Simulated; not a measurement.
Values are calculated unless marked as measured or tabulated.
Exchange energies: the exact (Fock) value of the Kohn-Sham orbitals and density-functional approximations, as 100 (|E| - |E exact|)/|E exact|, negative where the magnitude is too small. Species: Kr [Kr]; Mn [Ar] 3d5 4s2; Tl3+ [Xe] 4f14 5d10; Pb2+ [Hg]; Ir4+ [Xe] 4f14 5d5. Level of theory: non-relativistic Kohn-Sham, exchange-only B88, spin-polarised, spherical densities, point nucleus (a radial shooting solver on a logarithmic mesh with Libxc functionals). Every spin shell is full or empty, so the densities are truly spherical. Functionals are evaluated on that one density, not self-consistently.

exact (hartree): Kr -93.7211; Mn -50.8485; Tl3+ -351.454; Pb2+ -358.600; Ir4+ -322.628
LDA: Kr -5.51; Mn -6.41; Tl3+ -3.80; Pb2+ -3.76; Ir4+ -3.84
revPBE: Kr -0.21; Mn +0.03; Tl3+ -0.27; Pb2+ -0.26; Ir4+ -0.21
RPBE: Kr -0.14; Mn +0.14; Tl3+ -0.24; Pb2+ -0.23; Ir4+ -0.18
PW91: Kr +0.04; Mn +0.20; Tl3+ +0.03; Pb2+ +0.04; Ir4+ +0.09
OPTX: Kr +0.89; Mn +0.64; Tl3+ +1.91; Pb2+ +1.92; Ir4+ +1.90
WC: Kr -0.95; Mn -1.01; Tl3+ -0.63; Pb2+ -0.62; Ir4+ -0.59
AM05: Kr -5.07; Mn -5.75; Tl3+ -3.60; Pb2+ -3.57; Ir4+ -3.63
SOGGA: Kr -2.52; Mn -2.77; Tl3+ -1.81; Pb2+ -1.79; Ir4+ -1.79
G96: Kr +0.34; Mn +0.42; Tl3+ +0.45; Pb2+ +0.46; Ir4+ +0.51
EV93: Kr -0.01; Mn +0.71; Tl3+ -0.52; Pb2+ -0.52; Ir4+ -0.44
APBE: Kr +0.44; Mn +0.74; Tl3+ +0.23; Pb2+ +0.24; Ir4+ +0.30
TPSS: Kr -0.09; Mn +0.27; Tl3+ -0.44; Pb2+ -0.43; Ir4+ -0.37
SCAN: Kr +0.27; Mn +0.41; Tl3+ +0.04; Pb2+ +0.05; Ir4+ +0.10
r2SCAN: Kr 0.00; Mn +0.13; Tl3+ -0.18; Pb2+ -0.18; Ir4+ -0.14
TASK: Kr -2.41; Mn -2.72; Tl3+ -1.80; Pb2+ -1.80; Ir4+ -1.81

Run times: 5 timed runs behind this took 0.24 to 0.42 s of wall time each (median 0.39 s), on one thread (processor not recorded).
